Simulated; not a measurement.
Isomers of C$_{2}$H$_{5}$BCl$_{2}$, relaxed with PBE0-D4/def2-TZVP; electronic energies, one conformer each and not always the lowest. Functionals use def2-TZVPP; CBS adds triple-zeta CCSD(T) − MP2 to the MP2 limit of def2-TZVPP and def2-QZVPP.

Task: Order them by energy at frozen-core CCSD(T)/CBS, lowest first. (Estimate.)
A. `BCC(Cl)Cl`
B. `BC(C)(Cl)Cl`
C. `CCB(Cl)Cl`
D. `CC(Cl)BCl`

Result: C (0.0 kJ/mol), D (147.1 kJ/mol), B (299.8 kJ/mol), A (312.1 kJ/mol).

Task: How do r2SCAN-D4, B2PLYP, PBE0-D4, B3LYP place them (kJ/mol, against `CCB(Cl)Cl`)? (Estimate.)

Result: the program gave:
```csv
isomer,r2SCAN-D4,B2PLYP,PBE0-D4,B3LYP
`BCC(Cl)Cl`,321.6,315.3,318.0,312.2
`BC(C)(Cl)Cl`,299.0,303.0,299.3,301.7
`CC(Cl)BCl`,150.2,147.5,149.1,145.6
```

B3LYP here is the variant with VWN-RPA as its local correlation; programs differ in this.

Wall-clock times of runs on species here: PBE0-D4/def2-TZVP vibrational analysis (4 runs), 52 s to 2.4 min each. They ran on 4 threads of AMD EPYC 9R45 or Arm Neoverse V1. Shared hosts; development build.
